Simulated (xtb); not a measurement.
Someone meant to run GFN2-xTB with ALPB(water) in xtb on C₃H₁₀N (SMILES C[NH+](C)C), charge +1, singlet, at a GFN2-xTB geometry.

The xtb input:
```
$ xtb mol.xyz --gfn 2 --chrg 1 --uhf 0 --alpb acetonitile --json

# file mol.xyz
14

N     -0.00145735    -0.00078979     0.34907080
C     -0.00683148     1.40360564    -0.09889597
C      1.21940542    -0.69518278    -0.09852509
C     -1.21129590    -0.70773025    -0.10870151
H     -0.00247043     1.44135056    -1.18709760
H      0.87339726     1.92496286     0.27271406
H     -0.89547623     1.91583180     0.26530846
H      1.25459564    -0.71020410    -1.18671739
H      1.22922597    -1.72074149     0.26595109
H      2.10574056    -0.18427709     0.27308679
H     -1.23721663    -0.72306702    -1.19714967
H     -2.10593863    -0.20601809     0.25545409
H     -1.21357974    -1.73335144     0.25572399
H     -0.00574458    -0.00311317     1.37596602
```

It wrote (shortened):

```
   ID    Z sym.   atoms
    1    7 N      1
    2    6 C      2-4
    3    1 H      5-14

           -------------------------------------------------
          |                Calculation Setup                |
           -------------------------------------------------

########################################################################
[ERROR] Program stopped due to fatal error
-2- Could not setup defaults
-1- solv_model_loadInternalParam: solvent: 'acetonitile' is not parametrized
########################################################################
```

Q: Why isn't this the intended calculation, and what should change?

A: The solvent name is a misspelling of acetonitrile, which is not the intended solvent either. The program stops before any SCF cycle: `-1- solv_model_loadInternalParam: solvent: 'acetonitile' is not parametrized`. Mend: name the intended solvent, water, which is on the ALPB list.
```diff
-$ xtb mol.xyz --gfn 2 --chrg 1 --uhf 0 --alpb acetonitile --json
+$ xtb mol.xyz --gfn 2 --chrg 1 --uhf 0 --alpb water --json
```
The mended run converges to -14.11425 Eh.
